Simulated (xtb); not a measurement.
Input for xtb:
```
$ xtb mol.xyz --gfn 2 --uhf 1 --opt vtight --json

# file mol.xyz
5

C     -0.43272863     0.58103411     0.01086514
S     -0.45125023    -1.22479040     0.01272018
H      0.85247063    -1.32253714    -0.00903958
H     -0.04706087     1.01000724     0.89236858
H      0.05054420     1.04259261    -0.83765396
```

Task: What is the computed dipole moment (GFN2-xTB (xtb))?

Result: 1.45 D

Task: Predict the total energy at the end of the optimisation from GFN2-xTB.

Result: -6.8284 Eh
